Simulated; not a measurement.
Values are calculated unless marked as measured or tabulated.
Ra6.5+, 81.5 electrons, occupied as [Xe] 4f14 5d10 6s(up 1, down 0.5) 6p2 (fractional occupations, a model configuration). Level of theory: scalar-relativistic Kohn-Sham, PBE, spin-polarised, spherical densities, finite nucleus; open shells are filled with parallel spins first (spin-orbit coupling, left out, can overturn this in heavy ions); Fermi nuclear charge, rms radius 5.7211 fm (a radial shooting solver on a logarithmic mesh with Libxc functionals).

Radial electron density D(r) = 4 pi r^2 rho(r):

r (bohr),D(r) (e/bohr),spin D(r)
0.001179,21.87,0.00207
0.001373,26.69,0.00252
0.001585,32.05,0.00300
0.001831,38.26,0.00356
0.002114,45.36,0.00418
0.002461,53.83,0.00491
0.002842,62.70,0.00566
0.003283,72.27,0.00645
0.003791,82.30,0.00726
0.004413,92.99,0.00810
0.005097,102.7,0.00888
0.005886,111.4,0.00962
0.006798,118.5,0.0103
0.007914,123.5,0.0112
0.00914,125.4,0.0123
0.01056,124.4,0.0140
0.01219,121.1,0.0167
0.01419,116.1,0.0213
0.01639,112.0,0.0278
0.01893,110.6,0.0367
0.02186,113.9,0.0476
0.02545,123.6,0.0595
0.02939,137.7,0.0682
0.03394,153.4,0.0703
0.0392,165.9,0.0622
0.04563,170.6,0.0413
0.0527,164.7,0.0150
0.06086,151.8,-0.00545
0.07029,139.0,-0.00444
0.08183,134.6,0.0302
0.0945,142.3,0.0852
0.1091,155.7,0.129
0.126,162.5,0.126
0.1467,151.9,0.0641
0.1695,127.7,0.00258
0.1957,104.3,0.0146
0.226,96.16,0.121
0.2631,104.5,0.240
0.3039,113.6,0.230
0.3509,108.8,0.0927
0.4053,88.26,-0.00282
0.4718,61.59,0.135
0.5449,43.84,0.431
0.6293,36.15,0.597
0.7268,33.25,0.423
0.8461,29.04,0.0571
0.9771,22.53,0.00306
1.128,15.57,0.505
1.303,10.10,1.35
1.517,6.353,2.03
1.752,4.057,2.07
2.024,2.384,1.58
2.337,1.185,0.905
2.721,0.4431,0.371
3.142,0.1318,0.117
3.629,0.02824,0.0260
4.191,0.004117,0.00390
4.879,0.0003350,0.000324

D(r) has 4 maxima, at r = 0.00936, 0.0449, 0.125, 0.314 bohr, and minima at 0.0185, 0.0799, 0.224 bohr, inside which lie 1.85, 10.91, 30.11 electrons.

The run behind this took 0.34 s of wall time on one thread (processor not recorded).
